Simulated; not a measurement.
The plutonium ion Pu25+, 69 electrons, occupied as [Xe] 4f14 5d1.

Method: Dirac Kohn-Sham, PBE, spin-unpolarised, spherical densities, finite nucleus; open shells fill j = l - 1/2 first; Fermi nuclear charge, rms radius 5.8948 fm; computed with a radial shooting solver on a logarithmic mesh with Libxc functionals.

Energy parts (eV):
| part | energy |
|---|---|
| total | -800829.00 |
| kinetic | 992271.55 |
| electron-nucleus | -2032953.75 |
| Hartree | 252729.18 |
| exchange-correlation | -12875.99 |

Orbitals (lengths in bohr, moments of r in powers of bohr; r(max) is where P^2 peaks):
| orbital | occ. | eigenvalue (eV) | r(max) |
|---|---|---|---|
| 1s1/2 | 2 | -122509.0 | 0.007818 |
| 2s1/2 | 2 | -23586.54 | 0.04699 |
| 2p1/2 | 2 | -22810.68 | 0.03331 |
| 2p3/2 | 4 | -18549.04 | 0.04250 |
| 3s1/2 | 2 | -6459.244 | 0.1327 |
| 3p1/2 | 2 | -6100.508 | 0.1226 |
| 3p3/2 | 4 | -5111.202 | 0.1408 |
| 3d3/2 | 4 | -4538.406 | 0.1080 |
| 3d5/2 | 6 | -4339.770 | 0.1128 |
| 4s1/2 | 2 | -2114.148 | 0.2944 |
| 4p1/2 | 2 | -1949.969 | 0.2899 |
| 4p3/2 | 4 | -1686.248 | 0.3246 |
| 4d3/2 | 4 | -1423.522 | 0.3115 |
| 4d5/2 | 6 | -1374.884 | 0.3214 |
| 4f5/2 | 6 | -1029.624 | 0.2707 |
| 4f7/2 | 8 | -1016.464 | 0.2749 |
| 5s1/2 | 2 | -905.2447 | 0.5947 |
| 5p1/2 | 2 | -836.6258 | 0.6065 |
| 5p3/2 | 4 | -760.6110 | 0.6674 |
| 5d3/2 | 1 | -653.8426 | 0.6963 |
| 5d5/2 | 0 | -640.2807 | 0.7133 |
| 6s1/2 | 0 | -503.7926 | 1.070 |
| 6p1/2 | 0 | -472.2721 | 1.105 |
| 6p3/2 | 0 | -440.7888 | 1.190 |

The highest occupied level is 5d3/2 at -653.84 eV. For comparison, the ionisation energy in NIST's Atomic Spectra Database is 668 eV (theoretical). In exact Kohn-Sham theory the highest level is minus the ionisation energy; the functional's error, spin-orbit coupling or QED terms that a run lacks, the filling of open shells and the uncertainty of a tabulated value can all part the two. Summed over all electrons, <r^2> = 8.905 bohr^2, which gives a Langevin (diamagnetic) susceptibility term of -7.05 x 10^-6 cm^3/mol. The density falls to 0.001 e/bohr^3 at r = 1.56 bohr. The electron density at the nucleus is 7.245e+06 e/bohr^3.

Beside tabulated values, note that spin-unpolarised runs miss the spin-polarisation part of the exchange energy of open shells.

The run behind this took 0.11 s on one thread (processor not recorded).
